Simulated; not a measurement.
Input (CCSD(T)/def2-QZVPP):
A basis named .json is the Basis Set Exchange file of that set.

Input:
```yaml
crystal:
  periodic: [false, false, false]
  atoms:
    - {symbol: Ag, position_ang: [-0.00000000, -0.00000000, -1.51076629]}
    - {symbol: I, position_ang: [0.00000000, 0.00000000, 1.33973614]}
basis:
  gaussian:
    orbitals: def2-QZVPP.json
total_charge: -1
magnetization: {spin_polarized: true, initial_magnetization: 1}
correlation: {method: ccsd_t, electrons: outside_noble_gas}
```

Output:

```
Functional definition: HF
integrals: 0.84 GiB planned
1108 factors; integrals over basis functions are off by at most 9.7e-4 eV
mean field: 0.67 GiB planned
mean field evaluation 1: about -12050.6135 eV, gradient 8.5e0 eV
mean field evaluation 2: about -12050.6214 eV, gradient 8.5e0 eV
mean field evaluation 4: about -12051.3610 eV, gradient 1.7e0 eV
mean field evaluation 8: about -12051.4787 eV, gradient 1.9e-1 eV
mean field evaluation 16: about -12047.4035 eV, gradient 2.9e0 eV
mean field evaluation 32: about -12049.5314 eV, gradient 6.7e-2 eV
mean field evaluation 64: about -12047.5873 eV, gradient 7.2e-1 eV
mean field evaluation 96: about -12049.5316 eV, gradient 1.1e-3 eV
mean field -12051.47995797 eV, -442.8837196691 hartree, gradient 6.1e-6 eV, S^2 0.754652; 2 other end points of the search recorded, 0 dependent functions left out
determinant -12051.47995797 eV, -442.8837196691 hartree, with singles and doubles -12067.27004698 eV, -443.4639947369 hartree
determinant -12049.53158623 eV, -442.8121183281 hartree, with singles and doubles -12064.94488618 eV, -443.3785466536 hartree
determinant -12048.95958650 eV, -442.7910977258 hartree, with singles and doubles -12064.45094362 eV, -443.3603945995 hartree
13 core orbitals not correlated
reference -12051.47995797 eV, -442.8837196691 hartree; 10, 9 occupied and 147, 148 virtual orbitals, 1108 factors
second order -16.24910725 eV of doubles, -0.00000000 eV of singles
coupled cluster: 1.83 GiB planned
cycle   1  -15.65407842 eV  change   -6.3e-1 eV  update   2.3e-2
cycle   2  -15.68102461 eV  change   -2.7e-2 eV  update   6.4e-3
cycle   3  -15.67962185 eV  change    1.4e-3 eV  update   3.5e-3
cycle   4  -15.68122062 eV  change   -1.6e-3 eV  update   1.6e-3
cycle   5  -15.68269613 eV  change   -1.5e-3 eV  update   7.5e-4
cycle   6  -15.68291456 eV  change   -2.2e-4 eV  update   3.0e-4
cycle   7  -15.68290650 eV  change    8.1e-6 eV  update   1.3e-4
cycle   8  -15.68292429 eV  change   -1.8e-5 eV  update   6.7e-5
cycle   9  -15.68292137 eV  change    2.9e-6 eV  update   2.9e-5
cycle  10  -15.68291098 eV  change    1.0e-5 eV  update   1.3e-5
perturbative correction -0.74991875 eV, -0.0275590059 hartree
Total energy: -12067.91278770 eV, -443.4876150230 hartree
```

The spin state was set by rule; other spins were not relaxed.
